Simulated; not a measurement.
Reactions of C$_{2}$H$_{8}$FNOSi, SMILES `CC[Si](N)(O)F`.

Calculated with an electronic-structure code (gas phase, PBE0-D4/def2-TZVP geometries, no zero-point term in ΔE). CCSD(T)/CBS adds triple-zeta CCSD(T) − MP2 to the extrapolated MP2 energy (def2 sets, frozen cores). This one scheme is used for every species. Double bonds are as drawn, so ΔE can hold a change between cis and trans. DFT in def2-TZVPP. Triplets are unrestricted, without spin–orbit coupling. For Br, Se outer-core shells are correlated without core-valence functions, which leaves a few kJ/mol of doubt a bond. Scalar relativity is left out up to krypton. One conformer a species, not always the lowest.

```json
{"reaction": "`CC[Si](N)(O)F` + `O[SiH](O)F` → `CO[SiH](O)F` + `C[Si](N)(O)F`", "ωB97X-V (kcal/mol)": "9.6", "ωB97M-V (kcal/mol)": "10.3", "CCSD(T)/CBS(def2) (kcal/mol)": "11.0"}
{"reaction": "`CC[Si](N)(O)F` + `Cl[SiH]1CN1` → `CC[Si](N)(O)Cl` + `F[SiH]1CN1`", "ωB97X-V (kcal/mol)": "1.9", "ωB97M-V (kcal/mol)": "1.9", "CCSD(T)/CBS(def2) (kcal/mol)": "2.3"}
{"reaction": "`CC[Si](N)(O)F` + `C[Si](F)(Cl)Br` → `CC[Si](N)(O)Br` + `C[Si](F)(F)Cl`", "ωB97X-V (kcal/mol)": "-1.3", "ωB97M-V (kcal/mol)": "-1.3", "CCSD(T)/CBS(def2) (kcal/mol)": "-1.4"}
{"reaction": "`CC[Si](N)(O)F` + H₂ → `C[Si](N)(O)F` + CH₄", "ωB97X-V (kcal/mol)": "-19.1", "ωB97M-V (kcal/mol)": "-19.3", "CCSD(T)/CBS(def2) (kcal/mol)": "-18.9"}
{"reaction": "`CC[Si](N)(O)F` + `[SiH3]/C=C/Br` → `N[Si](O)(F)Br` + `CC/C=C/[SiH3]`", "ωB97X-V (kcal/mol)": "-27.2", "ωB97M-V (kcal/mol)": "-27.3", "CCSD(T)/CBS(def2) (kcal/mol)": "-27.7"}
{"reaction": "`CC[Si](N)(O)F` + `CNBO` → `N[Si](O)(O)F` + `CCBNC`", "ωB97X-V (kcal/mol)": "-0.1", "ωB97M-V (kcal/mol)": "-0.1", "CCSD(T)/CBS(def2) (kcal/mol)": "-1.3"}
{"reaction": "`CC[Si](N)(O)F` + `CO[SiH](F)[SeH]` → `CO[SiH](F)[Se]C` + `C[Si](N)(O)F`", "ωB97X-V (kcal/mol)": "-0.7", "ωB97M-V (kcal/mol)": "-0.8", "CCSD(T)/CBS(def2) (kcal/mol)": "-1.1"}
{"reaction": "`CC[Si](N)(O)F` + `OBO` → `CCOBO` + `N[SiH](O)F`", "ωB97X-V (kcal/mol)": "18.2", "ωB97M-V (kcal/mol)": "19.5", "CCSD(T)/CBS(def2) (kcal/mol)": "19.4"}
{"reaction": "`CC[Si](N)(O)F` + `B1CN1` → `CCN1BC1` + `N[SiH](O)F`", "ωB97X-V (kcal/mol)": "10.6", "ωB97M-V (kcal/mol)": "11.7", "CCSD(T)/CBS(def2) (kcal/mol)": "10.6"}
{"reaction": "`CC[Si](N)(O)F` → `[CH2]` (triplet) + `C[Si](N)(O)F`", "ωB97X-V (kcal/mol)": "103.9", "ωB97M-V (kcal/mol)": "101.9", "CCSD(T)/CBS(def2) (kcal/mol)": "101.3"}
```

Largest T1 diagnostic: 0.013, for `B1CN1`.

Wall-clock times of runs on species here (2 to 15 atoms): PBE0-D4/def2-TZVPP single point (26 runs), 0.05 to 18 s each on 2 to 4 threads, plus one NVIDIA H100 GPU for 3 of the runs; wB97X-V/def2-TZVPP single point (26 runs), 0.15 to 22 s each on 2 to 4 threads, plus one NVIDIA H100 GPU for 3 of the runs; PBE0-D4/def2-TZVP relaxation (26 runs), 0.15 s to 1.7 min each on 2 to 4 threads, plus one NVIDIA H100 GPU for 4 of the runs; PBE0-D4/def2-TZVP vibrational analysis (17 runs), 0.15 s to 2.5 min each on 2 to 4 threads, plus one NVIDIA H100 GPU for one of the runs. They ran on various AMD EPYC, Arm Neoverse and Intel Xeon processors (where recorded). Some hosts and some GPUs were shared, and the program was a development build.
